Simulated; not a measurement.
C₄H₇Cu⁻, that is Cu(C2H4)(vinyl) with one electron more. Total charge -1; doublet. Geometry r2SCAN-D4/def2-SVP, that of the neutral singlet.

```xyz
12

Cu    0.0708   -0.2390   -0.1846
C    -1.7294   -0.7946   -0.9945
C    -1.0935    0.0802   -1.8430
H    -1.6532   -1.8797   -1.1326
H    -2.4804   -0.4473   -0.2751
H    -1.3165    1.1536   -1.8274
H    -0.4900   -0.2793   -2.6849
C     1.5113   -0.1054    1.0383
C     1.5819    0.8270    2.0123
H     2.3748   -0.7942    1.0076
H     0.7971    1.5818    2.1673
H     2.4271    0.8969    2.7166
```

At PBE-D4/def2-TZVPD, r2SCAN-D4/def2-TZVPD, PBE0-D4/def2-TZVPD the highest occupied level of the charge -1 doublet lies above zero (up to 2.33 eV). By energy differences its removal costs 0.14 eV (vertical, to the charge 0 singlet, at PBE-D4/def2-TZVPD); a positive level beside a positive removal energy at the same level points to self-interaction error.

Problem. Estimate the α-spin orbital energies around the gap (eV) with PBE-D4/def2-TZVPD, r2SCAN-D4/def2-TZVPD, PBE0-D4/def2-TZVPD.

Solution. 
```json
{"orbital": "HOMO−5", "PBE-D4/def2-TZVPD": "-0.98", "r2SCAN-D4/def2-TZVPD": "-1.09", "PBE0-D4/def2-TZVPD": "-2.62"}
{"orbital": "HOMO−4", "PBE-D4/def2-TZVPD": "-0.79", "r2SCAN-D4/def2-TZVPD": "-0.86", "PBE0-D4/def2-TZVPD": "-2.56"}
{"orbital": "HOMO−3", "PBE-D4/def2-TZVPD": "-0.69", "r2SCAN-D4/def2-TZVPD": "-0.75", "PBE0-D4/def2-TZVPD": "-2.55"}
{"orbital": "HOMO−2", "PBE-D4/def2-TZVPD": "-0.66", "r2SCAN-D4/def2-TZVPD": "-0.73", "PBE0-D4/def2-TZVPD": "-2.22"}
{"orbital": "HOMO−1", "PBE-D4/def2-TZVPD": "-0.12", "r2SCAN-D4/def2-TZVPD": "-0.18", "PBE0-D4/def2-TZVPD": "-1.27"}
{"orbital": "HOMO", "PBE-D4/def2-TZVPD": "2.33", "r2SCAN-D4/def2-TZVPD": "2.21", "PBE0-D4/def2-TZVPD": "1.65"}
{"orbital": "LUMO", "PBE-D4/def2-TZVPD": "3.35", "r2SCAN-D4/def2-TZVPD": "3.86", "PBE0-D4/def2-TZVPD": "3.93"}
{"orbital": "LUMO+1", "PBE-D4/def2-TZVPD": "3.50", "r2SCAN-D4/def2-TZVPD": "3.97", "PBE0-D4/def2-TZVPD": "4.04"}
{"orbital": "LUMO+2", "PBE-D4/def2-TZVPD": "3.65", "r2SCAN-D4/def2-TZVPD": "4.09", "PBE0-D4/def2-TZVPD": "4.18"}
{"orbital": "LUMO+3", "PBE-D4/def2-TZVPD": "3.71", "r2SCAN-D4/def2-TZVPD": "4.36", "PBE0-D4/def2-TZVPD": "4.20"}
{"orbital": "LUMO+4", "PBE-D4/def2-TZVPD": "4.23", "r2SCAN-D4/def2-TZVPD": "4.56", "PBE0-D4/def2-TZVPD": "4.94"}
{"orbital": "LUMO+5", "PBE-D4/def2-TZVPD": "4.42", "r2SCAN-D4/def2-TZVPD": "5.03", "PBE0-D4/def2-TZVPD": "5.10"}
{"orbital": "β HOMO", "PBE-D4/def2-TZVPD": "-0.01", "r2SCAN-D4/def2-TZVPD": "-0.05", "PBE0-D4/def2-TZVPD": "-1.20"}
{"orbital": "β LUMO", "PBE-D4/def2-TZVPD": "2.91", "r2SCAN-D4/def2-TZVPD": "3.23", "PBE0-D4/def2-TZVPD": "3.85"}
```

Wall time of the runs with 12 atoms in the input: PBE-D4/def2-TZVPD single point, 7.5 s; PBE0-D4/def2-TZVPD single point, 14 s; r2SCAN-D4/def2-TZVPD single point, 17 s. They ran on 2 threads of AMD EPYC 7R13. Launch command: `dft run in.yaml --threads 2 --pin off --events-out ev --progress --plain --max-ram 32768MiB --backend cpu`. This isn't a like-for-like benchmark. The hosts were shared, so the times are rough. The program was a development build.
